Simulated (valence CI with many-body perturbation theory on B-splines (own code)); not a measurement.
## Level structure of Es28+

Method: configuration interaction combined with many-body perturbation theory (CI+MBPT): three valence electrons over a frozen Dirac-Fock core [Xe] 4f14, radial functions for each j: 9 s, 9 p, 10 d, 8 f, 5 g, 3 h, 1 i, with the one-electron correlation potential Σ1, the two-electron term Σ2, the three-electron term Σ3, Breit, model QED; selected CI, second order for the rest (own B-spline code, finite nucleus).

The last digits are not significant, and no measured levels were compared; by estimate large intervals hold to a few tenths of a per cent, small ones and those within an open d or f shell to about a per cent. Only levels of the ground parity were solved; by the run's estimate the other parity begins above the list, which can be wrong where configurations are misplaced.

Levels 1 to 19 of 19, with energies above the lowest level, (5d3/2^3) J=3/2. "Leading %" is the weight of the configuration and term that name the level; weights of strongly mixed levels are sums over their largest components and can fall short. In the jj column 3d3/2^4 stands for four electrons in 3d with j = 3/2. Lifetimes count E1, E2, E3, M1 and M2 decay at the calculated energies, and are blank where another channel may lead or the interval is too uncertain; long ones can be off by a factor of two.

| No. | Configuration | Term | J | E (cm⁻¹) | Leading % | g | Second component | Lifetime | Leading jj |
| --- | --- | --- | --- | --- | --- | --- | --- | --- | --- |
| 1 | 5d³ | ⁴F | 3/2 | 0 | 45 | 0.726 | 39 % 5d³ ²D |  | 5d3/2^3 (98 %) |
| 2 | 5d³ | ⁴F | 5/2 | 127040 | 82 | 1.059 | 16 % 5d³ ²D | 20.6 μs | 5d3/2^2 5d5/2 (99 %) |
| 3 | 5d³ | ⁴P | 3/2 | 138550 | 39 | 1.182 | 32 % 5d³ ⁴F | 26.1 μs | 5d3/2^2 5d5/2 (99 %) |
| 4 | 5d³ | ²G | 7/2 | 148640 | 49 | 1.045 | 31 % 5d³ ⁴F | 5.06 ms | 5d3/2^2 5d5/2 (97 %) |
| 5 | 5d³ | ²H | 9/2 | 149370 | 47 | 1.040 | 41 % 5d³ ²G |  | 5d3/2^2 5d5/2 (99 %) |
| 6 | 5d³ | ⁴P | 1/2 | 149620 | 58 | 1.823 | 42 % 5d³ ²P | 68.4 μs | 5d3/2^2 5d5/2 (100 %) |
| 7 | 5d³ | ²D | 5/2 | 195510 | 44 | 1.247 | 32 % 5d³ ⁴P | 187 μs | 5d3/2^2 5d5/2 (96 %) |
| 8 | 5d³ | ⁴F | 7/2 | 272970 | 67 | 1.127 | 30 % 5d³ ²G | 11.3 μs | 5d3/2 5d5/2^2 (99 %) |
| 9 | 5d³ | ⁴F | 9/2 | 283300 | 50 | 1.139 | 40 % 5d³ ²H | 19.4 μs | 5d3/2 5d5/2^2 (98 %) |
| 10 | 5d³ | ⁴P | 3/2 | 291510 | 40 | 1.119 | 38 % 5d³ ²D | 9.66 μs | 5d3/2 5d5/2^2 (99 %) |
| 11 | 5d³ | ²P | 1/2 | 297400 | 58 | 1.508 | 42 % 5d³ ⁴P | 14.7 μs | 5d3/2 5d5/2^2 (100 %) |
| 12 | 5d³ | ⁴P | 5/2 | 299610 | 42 | 1.303 | 34 % 5d³ ²D | 18.1 μs | 5d3/2 5d5/2^2 (96 %) |
| 13 | 5d³ | ²H | 11/2 | 303020 | 100 | 1.088 |  | 47.8 μs | 5d3/2 5d5/2^2 (100 %) |
| 14 | 5d³ | ²D | 5/2 | 317970 | 46 | 1.093 | 41 % 5d³ ²F | 30.2 μs | 5d3/2 5d5/2^2 (98 %) |
| 15 | 5d³ | ²F | 7/2 | 319460 | 78 | 1.091 | 20 % 5d³ ²G | 37.2 μs | 5d3/2 5d5/2^2 (99 %) |
| 16 | 5d³ | ²D | 3/2 | 358790 | 80 | 0.884 | 16 % 5d³ ²P | 18.4 μs | 5d3/2 5d5/2^2 (96 %) |
| 17 | 5d³ | ²G | 9/2 | 428660 | 50 | 1.168 | 38 % 5d³ ⁴F | 9.51 μs | 5d5/2^3 (99 %) |
| 18 | 5d³ | ²D | 3/2 | 454380 | 42 | 1.143 | 42 % 5d³ ²P | 9.03 μs | 5d5/2^3 (97 %) |
| 19 | 5d³ | ²D | 5/2 | 475770 | 60 | 1.172 | 22 % 5d³ ²F | 7.40 μs | 5d5/2^3 (97 %) |

The ionisation energy to 5d² ³F2 of the next ion comes out as 825.7 eV (NIST: 824 ± 4 eV (theoretical)). All 19 levels together are meant to be complete up to 494810 cm⁻¹.

The run behind this needed 80 s of wall time on one thread of Arm Neoverse V2. The host was shared with other jobs.
